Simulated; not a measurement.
The same redistribution along the group Ti, Zr, Hf.

Isolated molecules relaxed with PBE0-D4/def2-TZVP; ΔE leaves out vibrations. CCSD(T)/CBS is the MP2 limit (def2-TZVPP, def2-QZVPP) plus CCSD(T) − MP2 in def2-TZVPP, frozen cores. DFT in def2-TZVPP. def2 core potentials past Kr. For Hf, Ti, Zr outer-core shells are correlated without core-valence functions, which leaves a few kJ/mol of doubt a bond. Scalar relativity is left out up to krypton. Each species was taken in one conformer, which may not be the lowest.

| reaction | HF/CBS(def2) (kcal/mol) | r2SCAN-D4 (kcal/mol) | CCSD/CBS(def2) (kcal/mol) | PBE-D4 (kcal/mol) | CCSD(T)/CBS(def2) (kcal/mol) |
| --- | --- | --- | --- | --- | --- |
| `C#[C][Ti]([F])([F])[F]` + `CC[SiH2]N` → `[NH2][Ti]([F])([F])[F]` + `C#C[SiH2]CC` | -8.8 | -10.4 | -10.7 | -10.9 | -10.6 |
| `C#[C][Zr]([F])([F])[F]` + `CC[SiH2]N` → `[NH2][Zr]([F])([F])[F]` + `C#C[SiH2]CC` | -5.2 | -7.5 | -7.6 | -8.4 | -7.5 |
| `C#[C][Hf]([F])([F])[F]` + `CC[SiH2]N` → `[NH2][Hf]([F])([F])[F]` + `C#C[SiH2]CC` | -4.5 | -6.8 | -6.7 | -7.6 | -6.7 |

Largest T1 diagnostic: 0.024, for `[NH2][Ti]([F])([F])[F]`.

Wall-clock times of runs on species here (7 to 13 atoms): PBE-D4/def2-TZVPP single point (8 runs), 1.1 to 2.7 s each; CCSD(T)/def2-TZVPP single point (8 runs), 65 s to 3.8 min each. They ran on 4 threads of Arm Neoverse V1 or Arm Neoverse V2 (where recorded). Some hosts were shared with other jobs. The program was a development build.
